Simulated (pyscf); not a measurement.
## H₃C–CH₂–Be–SH, singlet

Gas-phase minimum from PySCF at ωB97X-D3(BJ)/def2-SVP, one conformer. 

```
C
H 1 1.1083
H 1 1.1086 2 104.19
C 1 1.5406 2 109.64 3 117.15
H 4 1.1028 1 111.67 2 -176.82
H 4 1.1030 5 106.84 1 122.44
H 4 1.1033 5 107.06 6 114.37
Be 1 1.6834 2 108.36 3 -114.77
S 8 1.9143 3 152.05 1 179.90
H 9 1.3502 8 92.99 3 -153.84
```
Charge 0, spin multiplicity 1.

Properties at ωB97X-D3(BJ)/def2-SVP:

```json
{
  "harmonic_wavenumbers_unscaled": "56, 105, 153, 265, 364, 462, 556, 677, 930, 961, 1009, 1087, 1250, 1277, 1407, 1430, 1484, 1496, 2742, 3031, 3051, 3075, 3134, 3140 cm⁻¹",
  "zero_point_energy": "47.4 kcal/mol",
  "rotational_symmetry_number": "1",
  "Entropy of this conformer at 298 K and 1 atm, rigid rotor and harmonic oscillator, modes under 100 cm⁻¹ raised to 100": "329.7 J/(mol K)",
  "dipole_moment": "1.28 D"
}
```

Single-point totals, which compare only within one level (frozen core for MP2 and CC):

```csv
level,total energy (hartree)
ωB97X-D3(BJ)/def2-TZVP,-492.92436
PBE/def2-TZVP,-492.51849
r²SCAN/def2-TZVP,-492.75100
B3LYP-D3(BJ)/def2-TZVP,-492.88758
PBE0-D3(BJ)/def2-TZVP,-492.58089
M06-2X/def2-TZVP,-492.77938
ωB97M-D3(BJ)/def2-TZVP,-492.92223
HF/def2-TZVPP,-491.48430
MP2/def2-TZVPP,-492.08593
CCSD/def2-TZVPP,-492.13770
CCSD(T)/def2-TZVPP,-492.16270
```

Soft torsions are taken as harmonic, which can shift the entropy by several J/(mol K). The CCSD(T) − MP2 part came from the unnamed code, without density fitting, on the same reference.
